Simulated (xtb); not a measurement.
C$_{5}$H$_{4}$N (SMILES [c-]1ccncc1), charge -1, singlet, geometry from GFN2-xTB; GFN2-xTB (xtb 6.7.1).

A correct input:

The xtb input:
```
$ xtb mol.xyz --gfn 2 --chrg -1 --uhf 0 --json

# file mol.xyz
10

N     -0.00257057     0.00016295     1.38395379
C      0.00286033    -0.00018132    -1.53995306
C      0.01440886     1.12439782     0.66353930
C     -0.01687418    -1.12424154     0.66374596
C     -0.01481043    -1.15986852    -0.71297161
C      0.01745938     1.15970060    -0.71318479
H      0.02606951     2.04296628     1.26508679
H     -0.03076978    -2.04266832     1.26546228
H     -0.02765064    -2.14691273    -1.19244289
H      0.03208109     2.14663188    -1.19283749
```

It converges to -15.75652 Eh.

Edit:
```diff
-$ xtb mol.xyz --gfn 2 --chrg -1 --uhf 0 --json
+$ xtb mol.xyz --gfn 2 --chrg -1 --uhf 1 --json
```

Question: What does the program do after this edit?

Answer: --uhf was given the multiplicity, not the number of unpaired electrons. The program accepts it and gives the same energy as the correct input, -15.75652 Eh, so here the slip does no harm.

Edit:
```diff
-$ xtb mol.xyz --gfn 2 --chrg -1 --uhf 0 --json
+$ xtb mol.xyz --gfn 2 --json
+# file .CHRG
+0
+
```

Question: What happens when this is run?

Answer: A .CHRG file left from another job sets the charge, as no --chrg was typed. The run ends without an error, but with the wrong result: -15.53489 Eh against -15.75652 Eh for the correct input (139.1 kcal/mol). Signs: gap 2.38 eV in place of 2.11 eV; gradient norm 0.130 Eh/bohr in place of 0.000 Eh/bohr.

Edit:
```diff
 # file mol.xyz
-10
+9
-H     -0.03076978    -2.04266832     1.26546228
```

Question: What does the program do after this edit?

Answer: The line of atom 8 (H) was lost. The run ends without an error, but with the wrong result: -15.17640 Eh against -15.75652 Eh for the correct input (364.0 kcal/mol). Signs: gap 1.58 eV in place of 2.11 eV; gradient norm 0.056 Eh/bohr in place of 0.000 Eh/bohr.

Edit:
```diff
-$ xtb mol.xyz --gfn 2 --chrg -1 --uhf 0 --json
+$ xtb mol.xyz --gfn 2 --chrg -1 --uhf 0 --alpb methannol --json
```

Question: Predict the outcome of the edited job.

Answer: The solvent name is misspelt. The program stops before any SCF cycle: `-1- solv_model_loadInternalParam: solvent: 'methannol' is not parametrized`.
